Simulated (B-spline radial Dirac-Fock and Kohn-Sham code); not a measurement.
## Form factor and incoherent scattering function of Lr⁷⁷⁺

System: Lr⁷⁷⁺, configuration 1s2 2s2 2p6 3s2 3p6 3d8.

Input of the calculation (task.json; shells as n, l, electrons):

```json
{"items": [{
  "Z": 103,
  "q": 77,
  "cfg": [[1, 0, 2], [2, 0, 2], [2, 1, 6], [3, 0, 2], [3, 1, 6], [3, 2, 8]],
  "A": 266,
  "rrms": 5.9465,
  "do": ["scatter"],
  "s": [0.0, 0.05, 0.1, 0.15, 0.2, 0.25, 0.3, 0.35, 0.4, 0.45, 0.5, 0.6, 0.7, 0.8, 0.9, 1.0, 1.1, 1.2, 1.4, 1.6, 1.8, 2.0, 2.5, 3.0, 3.5, 4.0, 5.0, 6.0],
  "pz": [0, 0.1, 0.14, 0.21, 0.3, 0.43, 0.62, 0.89, 1.3, 1.8, 2.6, 3.8, 5.5, 7.8, 11.0, 16.0, 23.0, 34.0, 48.0, 70.0, 100.0],
  "hv_scatter": [5000, 8047.8, 10000, 20000, 30000, 50000, 500000, 1000000]
}]}
```

Command: `python xray_run.py task.json out`

Level of theory: configuration-average Dirac-Fock orbitals; a B-spline atomic structure program. f₀ is the Fourier transform of the spherical electron density, S the Waller-Hartree incoherent function, and s = sin θ/λ. The electron scattering factor follows from the Mott-Bethe formula f_e = 0.023934 Å⁻¹·(Z − f₀)/s².

| s (Å⁻¹) | f₀ | S | f_e (Å) |
| --- | --- | --- | --- |
| 0 | 26.000 | 0.000 | – |
| 0.05 | 25.995 | 0.005 | 737.217 |
| 0.1 | 25.979 | 0.019 | 184.342 |
| 0.15 | 25.953 | 0.042 | 81.958 |
| 0.2 | 25.916 | 0.074 | 46.123 |
| 0.25 | 25.869 | 0.116 | 29.537 |
| 0.3 | 25.812 | 0.167 | 20.527 |
| 0.35 | 25.744 | 0.226 | 15.094 |
| 0.4 | 25.667 | 0.295 | 11.568 |
| 0.45 | 25.579 | 0.372 | 9.151 |
| 0.5 | 25.482 | 0.457 | 7.421 |
| 0.6 | 25.258 | 0.653 | 5.169 |
| 0.7 | 24.998 | 0.880 | 3.810 |
| 0.8 | 24.702 | 1.137 | 2.928 |
| 0.9 | 24.372 | 1.421 | 2.323 |
| 1 | 24.011 | 1.731 | 1.891 |
| 1.1 | 23.620 | 2.063 | 1.570 |
| 1.2 | 23.203 | 2.415 | 1.326 |
| 1.4 | 22.297 | 3.171 | 0.985 |
| 1.6 | 21.314 | 3.978 | 0.764 |
| 1.8 | 20.275 | 4.817 | 0.611 |
| 2 | 19.200 | 5.672 | 0.501 |
| 2.5 | 16.486 | 7.783 | 0.331 |
| 3 | 13.931 | 9.743 | 0.237 |
| 3.5 | 11.706 | 11.486 | 0.178 |
| 4 | 9.887 | 13.006 | 0.139 |
| 5 | 7.415 | 15.476 | 0.092 |
| 6 | 6.065 | 17.366 | 0.064 |

f₀ starts at the number of electrons, 26, and has fallen to half at s ≈ 3.21 Å⁻¹. The sum of ⟨r²⟩ over the electrons is 0.2852 bohr². For an ion f_e diverges as s goes to zero, because of the net charge.
